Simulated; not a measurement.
Species: H$_{3}$FGeSi, SMILES `[F][Ge][SiH3]` (charge 0, multiplicity 1).

Problem. Give a relaxed geometry from B3LYP-D3(BJ)/def2-TZVP.

Solution. Several could match; the one computed here: the end point of this relaxation (other conformers can exist; outside a Z-matrix the atoms follow the SMILES, hydrogens last).
Cartesian coordinates (Å) in one orientation:
```xyz
6

F      2.382     0.591     0.390
Ge     1.705    -0.896    -0.313
Si    -0.658    -0.067    -0.064
H     -0.821     1.197    -0.831
H     -0.935     0.215     1.369
H     -1.673    -1.040    -0.551
```
